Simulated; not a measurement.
Ideal-gas functions of CH3BFNO, SMILES `O/C=N/BF` at 500 K and 1 bar, from a frequency run at PBE0-D4/def2-TZVP.

Molar mass 74.85 g/mol, point group C1 (symmetry number 1), electronic degeneracy 1, moments of inertia 18.005, 226.82, 231.149 u Å². Harmonic wavenumbers (cm⁻¹, unscaled): 99, 120, 236, 461, 628, 647, 892, 981, 1019, 1095, 1190, 1312, 1349, 1475, 1922, 2625, 3125, 3780.

Use S(trans) = R[1.5 ln M + 2.5 ln T − 1.1517]; rotational temperatures θ = 24.2544 K / I; S(rot) = R[ln(√π/σ · √(T³/θAθBθC)) + 1.5]; for each mode x = 1.438777 ν̃/T, S = R[x/(eˣ − 1) − ln(1 − e⁻ˣ)] and H = RT x/(eˣ − 1); 1 cm⁻¹ = 0.0119627 kJ/mol; R = 8.31446 J/(mol·K).

Q: By hand: the entropy, in J/(mol·K).

A: Translation 173.4. Rotation: θ = 1.3471, 0.1069, 0.1049 K, giving 112.2. Vibration, mode by mode: 18.78, 17.20, 11.69, 6.55, 4.44, 4.25, 2.44, 1.99, 1.83, 1.54, 1.23, 0.93, 0.85, 0.63, 0.22, 0.04, 0.01, 0.00, in all 74.6. Electronic 0.0. Sum 360.2 J/(mol·K).

Q: By hand: H − E and G − E in kJ/mol, counted from the electronic energy.

A: Zero-point energy ½ × 22956 × 0.0119627 = 137.3; thermal vibration 19.3; translation, rotation and pV give 4 RT = 16.6. H − E = 173.2 kJ/mol, and G − E = 173.2 − 500 × 360.2/1000 = -6.9 kJ/mol.

Vibration gives 21 % of the entropy, 36.0 J/(mol·K) of it from the modes under 150 cm⁻¹: soft modes count most, and the harmonic formula is weakest for them. The sum counts one conformer and one mirror image; others add a mixing term.

Wall times of runs on this molecule (8 atoms): PBE0-D4/def2-TZVP relaxation, 30 s; PBE0-D4/def2-TZVP vibrational analysis, 85 s. They ran on 2 threads of Arm Neoverse V2. The hosts were shared with other jobs. The program was a development build.
